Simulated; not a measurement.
Reactions of CH5BFN (`CNBF`).

Gas-phase electronic energies from the program, PBE0-D4/def2-TZVP geometries. CCSD(T)/CBS adds triple-zeta CCSD(T) − MP2 to the extrapolated MP2 energy (def2 sets, frozen cores). Small cases extrapolate CCSD(T) itself. DFT in def2-TZVPP. Triplets are unrestricted, without spin–orbit coupling. For Br, Ge, Se outer-core shells are correlated without core-valence functions, which leaves a few kJ/mol of doubt a bond. Scalar relativity is left out up to krypton. Each species was taken in one conformer, which may not be the lowest.

```
                                      reaction  CCSD(T)/CBS(def2) (kJ/mol)
`CNBF` + `[OH][GeH3]` → `FB[O][GeH3]` + CH₃NH₂                         -15
                         `CNBF` → `BF` + `C=N`                           ?
                  `CNBF` + HBr → `CNBBr` + H–F                          43
      `CNBF` + `CC[SeH]` → `CC[Se]BF` + CH₃NH₂                          63
                     `CNBF` + H₂ → `BNC` + H–F                           ?
                   `CNBF` + NH₃ → `CNBN` + H–F                          46
                               `CNBF` → `NBCF`                         148
                   `CNBF` + H₂O → `CNBO` + H–F                           ?
            `CNBF` → `NBF` + `[CH2]` (triplet)                         400
   `CNBF` + `NC(O)(F)F` → `COC(N)(F)F` + `NBF`                          11
```

(1) Fill in the missing values. (An estimate is asked.)

Largest T1 diagnostic: 0.013, for `BF`.

Extrapolated directly: `CNBF` → `BF` + `C=N`; `CNBF` → `NBF` + `[CH2]` (triplet).

Results:

(1) The program gave: `CNBF` → `BF` + `C=N`: +268.5 kJ/mol; `CNBF` + H₂ → `BNC` + H–F: +107.6 kJ/mol; `CNBF` + H₂O → `CNBO` + H–F: +20.4 kJ/mol.

Wall times of runs on species here (2 to 11 atoms): PBE0-D4/def2-TZVPP single point (22 runs), 0.05 to 3.8 s each; PBE0-D4/def2-TZVP vibrational analysis (20 runs), 0.15 s to 2.6 min each. They ran on 2 to 4 threads of various AMD EPYC, Arm Neoverse and Intel Xeon processors (where recorded). Some hosts were shared, so the times are rough. The program was a development build.
